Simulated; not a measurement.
Computed with an electronic-structure code on PBE0-D4/def2-TZVP structures; ΔE is electronic, products minus reactants. CCSD(T)/CBS adds triple-zeta CCSD(T) − MP2 to the extrapolated MP2 energy (def2 sets, frozen cores). This one scheme is used for every species. Functionals use def2-TZVPP. Each species was taken in one conformer, which may not be the lowest.

`CC[SiH](C)F` + CH₃NH₂ → `CN[SiH](C)F` + ethane  (ligand exchange at the Si–C bond)

| level | ΔE (kJ/mol) | difference from CCSD(T)/CBS |
| --- | --- | --- |
| B97M-V | -76.7 | -1.2 |
| RPA@PBE/def2-TZVPP | -73.3 | 2.2 |
| CCSD/def2-SVP | -77.3 | -1.8 |
| HF/def2-TZVPP | -83.6 | -8.1 |
| SCS-MP2/def2-TZVPP | -78.4 | -2.9 |
| CCSD(T)/def2-TZVPP | -75.7 | -0.2 |
| MP2/def2-QZVPP | -77.7 | -2.2 |
| HF/CBS(def2) | -84.2 | -8.7 |
| MP2/CBS(def2) | -77.5 | -2.0 |
| CCSD/CBS(def2) | -76.4 | -0.9 |
| CCSD(T)/CBS | -75.5 | 0 |

Largest T1 diagnostic among the species: 0.010.

In def2-TZVPP, CCSD(T) changes the Hartree–Fock value by +7.9 kJ/mol (the triples alone add +0.9 kJ/mol) and MP2 changes it by +6.0 kJ/mol. From BLYP to BHLYP (50 % exact exchange), in def2-TZVPP and without D4, ΔE moves by −4.5 kJ/mol.

CCSD(T)/CBS has its own doubt, a few kJ/mol and more with outer-core shells, so smaller differences from it don't rank the levels.

Wall times of runs on species here (7 to 14 atoms): PBE0-D4/def2-TZVPP single point (4 runs), 0.65 to 3.6 s each on 2 to 4 threads; CCSD(T)/def2-QZVPP single point, 4.8 min on 2 threads. They ran on AMD EPYC 9R45 or Arm Neoverse V1 (where recorded). Some hosts were shared with other jobs. The program was a development build.
